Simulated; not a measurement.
Ideal-gas functions of C₂H₅OSi (`C=C[SiH2][O]`) radical at 500 K and 1 bar, from a frequency run at PBE0-D4/def2-TZVP.

Molar mass 73.15 g/mol, point group C1 (symmetry number 1), electronic degeneracy 2, moments of inertia 28.006, 156.096, 165.158 u Å². Harmonic wavenumbers (cm⁻¹, unscaled): 94, 194, 278, 483, 520, 664, 720, 807, 875, 900, 1014, 1018, 1043, 1283, 1439, 1666, 2151, 2209, 3130, 3156, 3213.

Use S(trans) = R[1.5 ln M + 2.5 ln T − 1.1517]; rotational temperatures θ = 24.2544 K / I; S(rot) = R[ln(√π/σ · √(T³/θAθBθC)) + 1.5]; for each mode x = 1.438777 ν̃/T, S = R[x/(eˣ − 1) − ln(1 − e⁻ˣ)] and H = RT x/(eˣ − 1); 1 cm⁻¹ = 0.0119627 kJ/mol; R = 8.31446 J/(mol·K).

By hand: the entropy, in J/(mol·K).

Translation 173.1. Rotation: θ = 0.866, 0.1554, 0.1469 K, giving 111.0. Vibration, mode by mode: 19.21, 13.27, 10.39, 6.22, 5.70, 4.09, 3.60, 2.96, 2.54, 2.40, 1.85, 1.83, 1.73, 0.99, 0.69, 0.40, 0.12, 0.11, 0.01, 0.01, 0.01, in all 78.1. Electronic 5.8. Sum 368.0 J/(mol·K).

By hand: H − E and G − E in kJ/mol, counted from the electronic energy.

Zero-point energy ½ × 26857 × 0.0119627 = 160.6; thermal vibration 21.6; translation, rotation and pV give 4 RT = 16.6. H − E = 198.8 kJ/mol, and G − E = 198.8 − 500 × 368.0/1000 = 14.8 kJ/mol.

Vibration gives 21 % of the entropy, 19.2 J/(mol·K) of it from the mode under 150 cm⁻¹: soft modes count most, and the harmonic formula is weakest for them. The sum counts one conformer and one mirror image; others add a mixing term.

Wall-clock times of runs on this molecule (9 atoms): PBE0-D4/def2-TZVP vibrational analysis, 92 s; PBE0-D4/def2-TZVP relaxation, 1.7 min. They ran on 4 threads of Arm Neoverse V1. The hosts were shared with other jobs. The program was a development build.
